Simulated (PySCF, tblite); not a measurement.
Isomers of C6H10NSi (doublet state), one GFN2-xTB conformer each. Single-point energies are computed at B3LYP/pcH-1 (PySCF, gas phase, no added dispersion term), electronic only. GFN2-xTB treats the open shell by occupation alone, and not every SCF solution was tested for stability.

Question: Rank them by B3LYP/pcH-1 energy, lowest first (kcal/mol).
A. `[CH:1]#[C:2]/[CH:3]=[C:4](\[CH3:5])[SiH2:6][NH:7][CH2:8]` (doublet state) with C3–C4–Si6–N7 25°, C4–Si6–N7–C8 -176°, Si6–N7–C8–H -176° and 12°
B. `[CH3:1][n:2]1[cH:3][cH:4][c:5]([CH:6][SiH3:7])[cH:8]1` (doublet state) with C4–C5–C6–Si7 0°
C. `[CH:1]#[C:2]/[CH:3]=[C:4](\[CH3:5])[SiH:6][NH:7][CH3:8]` (doublet state) with C3–C4–Si6–N7 6°, C4–Si6–N7–C8 92°
D. `[CH:1]#[C:2][C@@H:3]1[NH:4][SiH2:5][CH2:6][C@@H:7]1[CH2:8]` (doublet state) with C6–C7–C8–H -78° and 90°, C2–C3–N4–Si5 -86°, C3–N4–Si5–C6 -12°, N4–Si5–C6–C7 -15°, Si5–C6–C7–C8 161°
E. `[CH:1]#[C:2]/[CH:3]=[C:4](\[CH3:5])[SiH2:6][N:7][CH3:8]` (doublet state) with C3–C4–Si6–N7 106°, C4–Si6–N7–C8 -108°

Answer: B (0.0), C (34.4), A (36.8), D (37.7), E (48.9).

Neighbours under 5.0 kcal/mol apart (C#C/C=C(\C)[SiH]NC and C#C/C=C(\C)[SiH2]N[CH2]; C#C/C=C(\C)[SiH2]N[CH2] and C#C[C@@H]1N[SiH2]C[C@@H]1[CH2]) can change places with a better method, another conformer or zero-point energy. GFN2-xTB itself gives, in the same order: 0.0, 54.6, 61.1, 49.8, 62.5. Both levels put the same isomer lowest; measured from each level's own lowest isomer, the values differ by up to 24.3 kcal/mol (C#C/C=C(\C)[SiH2]N[CH2]: 61.1 against 36.8).

Question: What happens when harmonic zero-point energies from GFN2-xTB frequencies are added?

Answer: 
| SMILES | ZPE (kcal/mol) | electronic (kcal/mol) | with ZPE (kcal/mol) |
| --- | --- | --- | --- |
| Cn1ccc([CH][SiH3])c1 | 85.3 | 0.0 | 0.0 |
| C#C/C=C(\C)[SiH]NC | 86.6 | 34.4 | 35.7 |
| C#C/C=C(\C)[SiH2]N[CH2] | 83.5 | 36.8 | 35.0 |
| C#C[C@@H]1N[SiH2]C[C@@H]1[CH2] | 85.5 | 37.7 | 37.9 |
| C#C/C=C(\C)[SiH2][N]C | 83.8 | 48.9 | 47.3 |

The zero-point energies span 3.1 kcal/mol. The lowest isomer stays, but the order above it changes.

Wall time of the runs with 18 atoms in the input: PySCF (5 runs), 1.9 to 3 min each. They ran on one thread of various Arm Neoverse processors. The hosts were shared, so the times are rough.
